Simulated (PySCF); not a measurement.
Values are calculated unless marked as measured or tabulated.
Ge2BH5ClO3

Ge2BH5ClO3 is a small molecule (built as: Ge site whose three back bonds go to GeH3, Cl, OB(OH)2), neutral, doublet. The structure, one conformer, was relaxed in the gas phase by PBE0-D3(BJ)/def2-SVP. No frequency run checks that it is a minimum.

SMILES: OB(O)[O][Ge]([Cl])[GeH3]

| atom | x (Å) | y (Å) | z (Å) |
| --- | --- | --- | --- |
| Ge1 | -1.085 | -1.527 | 0.019 |
| Ge2 | -1.685 | 0.528 | 1.275 |
| Cl3 | -0.433 | -2.957 | 1.540 |
| O4 | 0.373 | -1.317 | -0.999 |
| B5 | 1.158 | -0.224 | -1.173 |
| O6 | 0.855 | 0.915 | -0.457 |
| O7 | 2.194 | -0.321 | -2.053 |
| H8 | -0.544 | 0.907 | 2.230 |
| H9 | -2.010 | 1.663 | 0.293 |
| H10 | -2.949 | 0.168 | 2.081 |
| H11 | 1.427 | 1.672 | -0.601 |
| H12 | 2.736 | 0.465 | -2.139 |

EPR values by unrestricted B3LYP, IGLO-III on B Cl O, def2-TZVP-core on Ge, pcH-1 on H (-core: s and p functions uncontracted, three tight s functions added).

Q: Predict g and the largest hyperfine couplings. Where does the spin sit?

A: g = 1.9964, 2.0034, 2.0187. The spin sits on Ge1 (62 %, bonded to 1 Cl + 1 Ge + 1 O) by Mulliken populations.
```json
{"atom": "Ge1", "isotope": "73Ge", "isotropic (MHz)": "-281.6", "dipolar, principal values (MHz)": "-49.6, 24.0, 25.6"}
{"atom": "Ge2", "isotope": "73Ge", "isotropic (MHz)": "-76.8", "dipolar, principal values (MHz)": "-21.6, 10.3, 11.3"}
{"atom": "H8", "isotope": "1H", "isotropic (MHz)": "66.0", "dipolar, principal values (MHz)": "-3.1, 0.8, 2.3"}
{"atom": "O4", "isotope": "17O", "isotropic (MHz)": "-51.1", "dipolar, principal values (MHz)": "-15.8, 7.2, 8.6"}
{"atom": "Cl3", "isotope": "35Cl", "isotropic (MHz)": "15.3", "dipolar, principal values (MHz)": "-22.7, -19.8, 42.5"}
{"atom": "B5", "isotope": "11B", "isotropic (MHz)": "13.0", "dipolar, principal values (MHz)": "-1.6, -1.1, 2.8"}
```

Q: How do the isotropic couplings move with BHandHLYP?

A: Ge1 -281.6 to -296.9 MHz, Ge2 -76.8 to -75.9 MHz, H8 66.0 to 64.7 MHz, O4 -51.1 to -52.3 MHz.

Hyperfine couplings lack scalar relativity, which matters from Cu on.

The 2 runs behind this took 19 min in all, one thread each of Arm Neoverse V1 on a shared host, launched as `OMP_NUM_THREADS=1 python cluster_run.py task.json out`.
